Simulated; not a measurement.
`[F][Ga]([F])[O][SiH3]` + `C[SeH]` → `C[Se][Ga]([F])[F]` + `O[SiH3]` at 400 K and 1 bar (ligand exchange at a Ga–O bond).

Program: an electronic-structure code. Geometries: PBE0-D4/def2-TZVP. ΔE: electronic, gas phase. CCSD(T)/CBS is the MP2 limit (def2-TZVPP, def2-QZVPP) plus CCSD(T) − MP2 in def2-TZVPP, frozen cores. For Ga, Se outer-core shells are correlated without core-valence functions, which leaves a few kJ/mol of doubt a bond. Scalar relativity is left out up to krypton. One conformer a species, not always the lowest.

| species | CCSD(T)/CBS energy (Eh) | H − E (kJ/mol) | S (J/(mol·K)) |
| --- | --- | --- | --- |
| `[F][Ga]([F])[O][SiH3]` | -2489.72997 | 123.0 | 421.6 |
| `C[SeH]` | -2441.15625 | 135.4 | 284.5 |
| `C[Se][Ga]([F])[F]` | -4564.21286 | 146.0 | 431.0 |
| `O[SiH3]` | -366.69042 | 120.0 | 276.4 |

H − E and S are ideal-gas, rigid-rotor, harmonic terms from PBE0-D4/def2-TZVP, for one conformer and one mirror image of each species. 1 Eh = 2625.50 kJ/mol, R = 8.31446 J/(mol·K).

Q: By hand: ΔE, ΔH, ΔS and ΔG.

A: ΔE = (-4564.21286) + (-366.69042) − (-2489.72997) − (-2441.15625) = -0.01706 Eh = -44.8 kJ/mol. Δ(H − E) = 146.0 + 120.0 − 123.0 − 135.4 = 7.6, so ΔH = -37.2 kJ/mol. ΔS = 431.0 + 276.4 − 421.6 − 284.5 = 1.3 J/(mol·K). ΔG = -37.2 − 400 × (1.3)/1000 = -37.7 kJ/mol.

Q: By hand: the equilibrium constant, and the temperature at which ΔG would vanish if ΔH and ΔS stayed fixed.

A: log₁₀ K = −ΔG/(RT ln 10) = 4.9. ΔH and −TΔS have one sign here, so there is no such temperature. One of them is within its doubt of zero, so this could turn.

The number of gas molecules stays the same, so ΔS is small and ΔH decides. A doubt of 5 kJ/mol in ΔE shifts log₁₀ K by 0.7 here. Other conformers and mirror images would add mixing entropy, several J/(mol·K) or more a flexible species. Modes under 60 cm⁻¹, often nearly free rotors, make the harmonic entropy too high. These are equilibria of isolated gas molecules and say nothing of rates. Largest T1 diagnostic: 0.014 (customary marks: 0.02 for closed shells, 0.045 for open ones).

Wall times of runs on species here (6 to 8 atoms): PBE0-D4/def2-TZVPP single point (4 runs), 1 to 4.6 s each; MP2/def2-QZVPP single point (4 runs), 4.3 to 27 s each; PBE0-D4/def2-TZVP relaxation (4 runs), 6 to 43 s each; PBE0-D4/def2-TZVP vibrational analysis (4 runs), 22 s to 3 min each; CCSD(T)/def2-TZVPP single point (4 runs), 5.5 s to 5 min each. They ran on 2 to 4 threads of Arm Neoverse V1 or Arm Neoverse V2 (where recorded). Some hosts were shared, so the times are rough. The program was a development build.
